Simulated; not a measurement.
Rn1.75+, configuration [Xe] 4f14 5d10 6p(up 2.5, down 2.5) 6s(up 1, down 0.25) (fractional occupations, a model configuration).

All-electron calculation, scalar-relativistic Kohn-Sham, PBE, spin-polarised, spherical densities, finite nucleus; Fermi nuclear charge, rms radius 5.6915 fm. Program: a radial shooting solver on a logarithmic mesh with Libxc functionals.

Energy parts (hartree):
| part | energy |
|---|---|
| total | -23546.0000 |
| kinetic | 26980.1591 |
| electron-nucleus | -59001.2444 |
| Hartree | 8893.9100 |
| exchange-correlation | -418.8248 |

Orbitals (lengths in bohr, moments of r in powers of bohr; <r^-3> diverges for s and p1/2; r(max) is where P^2 peaks; r(90%) holds 90 % of the orbital's charge):
orbital,occ.,eigenvalue (hartree),r(90%),<r^-3>,<r^2>,r(max)
1s up,1,-3622.405,0.0277,-,0.0003153,0.009128
1s down,1,-3622.404,0.0277,-,0.0003153,0.009128
2s up,1,-660.2617,0.0985,-,0.004753,0.05343
2s down,1,-660.2610,0.0985,-,0.004753,0.05343
2p up,3,-560.2286,0.0947,35840,0.004119,0.04490
2p down,3,-560.2279,0.0947,35840,0.004119,0.04490
3s up,1,-162.4548,0.239,-,0.03048,0.1508
3s down,1,-162.4540,0.239,-,0.03048,0.1508
3p up,3,-134.1528,0.248,8469,0.03196,0.1519
3p down,3,-134.1520,0.248,8469,0.03196,0.1519
3d up,5,-106.9704,0.233,995.1,0.02651,0.1239
3d down,5,-106.9696,0.233,995.1,0.02651,0.1239
4s up,1,-39.24909,0.510,-,0.1435,0.3375
4s down,1,-39.24787,0.510,-,0.1435,0.3375
4p up,3,-29.97789,0.552,2141,0.1654,0.3577
4p down,3,-29.97652,0.552,2141,0.1654,0.3577
4d up,5,-19.77199,0.592,225.4,0.1832,0.3622
4d down,5,-19.77042,0.592,225.5,0.1832,0.3622
4f up,7,-8.64888,0.639,47.99,0.1962,0.3207
4f down,7,-8.64721,0.639,47.99,0.1962,0.3207
5s up,1,-8.08463,1.09,-,0.6612,0.7198
5s down,1,-8.08173,1.09,-,0.6609,0.7199
5p up,3,-5.37759,1.25,446.0,0.8512,0.8006
5p down,3,-5.37385,1.24,446.3,0.8499,0.8006
5d up,5,-2.37742,1.58,34.66,1.314,0.9343
5d down,5,-2.36895,1.58,34.84,1.308,0.9335
6s up,1,-1.43457,2.58,-,3.639,1.628
6s down,0.25,-1.41235,2.59,-,3.659,1.627
6p up,2.5,-0.86125,3.24,59.56,5.653,1.977
6p down,2.5,-0.84354,3.27,58.28,5.742,1.986

The highest occupied level is 6p down at -22.954 eV. The electron density at the nucleus is 4.093e+06 e/bohr^3 (large components only).

The calculation behind this took 0.26 s on one thread (processor not recorded).
